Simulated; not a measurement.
# Worked example: the barrier

An elementary step of CH₈AlFO, singlet (CH₅Al ([CH3][AlH2]) + H₂O + HF → AlH₂F ([F][AlH2]) + CH₄ + H₂O; bonds formed: C2–H7, H5–O8; dative contacts that become bonds: Al1–F6; bonds broken: Al1–C2, H5–F6, H7–O8). “Start” is the structure reached by relaxing down from the saddle towards the reactants; PBE0-D4/def2-TZVP structures. The saddle:

Al1  (-0.690, -1.113, 0.143)
C2  (0.962, -0.072, 0.840)
H3  (-0.310, -1.770, -1.268)
H4  (-1.260, -1.961, 1.356)
H5  (-1.113, 1.068, -0.791)
F6  (-1.885, 0.168, -0.289)
H7  (0.392, 0.885, -0.352)
O8  (-0.162, 1.560, -0.994)
H9  (0.745, 0.425, 1.789)
H10  (1.419, -1.041, 1.089)
H11  (1.809, 0.463, 0.386)
H12  (0.093, 1.389, -1.910)
(Å)

Program: an electronic-structure code. Basis: def2-TZVPP and def2-QZVPP. Cores are frozen in the correlated methods.

Energies in eV:

| quantity | saddle | start |
| --- | --- | --- |
| Hartree–Fock, triple zeta (X = 3) | -12485.62587 | -12486.23366 |
| Hartree–Fock, quadruple zeta (X = 4) | -12486.11550 | -12486.71634 |
| MP2 correlation, X = 3 | -22.65414 | -22.28428 |
| MP2 correlation, X = 4 | -24.41920 | -24.04295 |
| CCSD(T) correlation, X = 3 | -24.34142 | -24.01936 |

(1) Work out the barrier at the basis limit: extrapolate Hartree–Fock as E(X) = E∞ + A exp(−7.88 √X) and the MP2 correlation as E(X) = E∞ + B X^−2.97 (the exponents that Neese and Valeev fitted for def2-TZVPP and QZVPP), then add CCSD(T) − MP2 in triple zeta.

T1 diagnostic: at most 0.011.

Results:

(1) Each step is linear, so take the differences first (saddle − start): Hartree–Fock 0.60779 (X = 3) and 0.60084 (X = 4); MP2 correlation -0.36986 and -0.37625; CCSD(T) correlation -0.32206.
Two points give E∞ = E(4) + w [E(4) − E(3)], with w = 1/(exp(7.88 (2 − √3)) − 1) = 0.1377 for Hartree–Fock and w = 1/((4/3)^2.97 − 1) = 0.7407 for the correlation.
Hartree–Fock: 0.60084 + 0.1377 × (-0.00695) = 0.5999 eV.
MP2 correlation: -0.37625 + 0.7407 × (-0.00639) = -0.3810 eV.
CCSD(T) − MP2: -0.32206 − (-0.36986) = 0.0478 eV.
Sum: 0.5999 + (-0.3810) + 0.0478 = 0.2667 eV, or 6.15 kcal/mol. Plain CCSD(T) in triple zeta gives 0.2857 eV, so the larger basis shifts the result by -0.0190 eV.

Labels in which every atom is bracketed show which atoms are joined, not bond orders.

For scale, one of the runs: CCSD(T)/def2-TZVPP, 247 basis functions (an equivalent command: `dft run in.yaml --threads 4`). Time: 2.2 min of wall clock on 4 CPU threads; the host was shared. Peak host memory: 5.2 GiB.
